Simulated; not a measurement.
Consider the cleavage of the Ga–Al bond: `[CH3][Al]([Cl])[GaH2]` + CH₃OH → `C[O][GaH2]` + `[CH3][AlH][Cl]`.

Computed with an electronic-structure code on PBE0-D4/def2-TZVP structures; ΔE is electronic, products minus reactants. CCSD(T)/CBS is the MP2 limit (def2-TZVPP, def2-QZVPP) plus CCSD(T) − MP2 in def2-TZVPP, frozen cores. This one scheme is used for every species. DFT in def2-TZVPP. HSE06 is defined as in plane-wave codes. For Ga outer-core shells are correlated without core-valence functions, which leaves a few kJ/mol of doubt a bond. Scalar relativity is left out up to krypton.

Q: Is it downhill or uphill in electronic energy at CCSD(T)/CBS, and by how much? (An estimate is asked.)

A: the program gave: Downhill: ΔE = -42.4 kJ/mol.

Q: What do these levels give: B97M-V, HSE06-D4, PBE, revPBE, HF/def2-SVP, CCSD/CBS(def2)? (Estimate.)

A: The calculation gave: B97M-V -56.5, HSE06-D4 -30.0, PBE -32.3, revPBE -30.3, HF/def2-SVP -55.8, CCSD/CBS(def2) -41.3 kJ/mol.

Largest T1 diagnostic among the species: 0.015.

From r2SCAN to r2SCAN0 (25 % exact exchange), in def2-TZVPP and without D4, ΔE moves by +4.6 kJ/mol. At CCSD(T), def2-SVP lies −19.1 kJ/mol from the extrapolated value and def2-TZVPP −3.8 kJ/mol.

Wall times of runs on species here (6 to 9 atoms): PBE0-D4/def2-TZVPP single point (4 runs), 1.2 to 5.5 s each on 2 threads; CCSD(T)/def2-QZVPP single point (2 runs), 30 to 87 s each on 2 threads, plus one NVIDIA H100 GPU for one of the runs. The processor was AMD EPYC 7R13 (where recorded). Some hosts and some GPUs were shared with other jobs. The program was a development build.
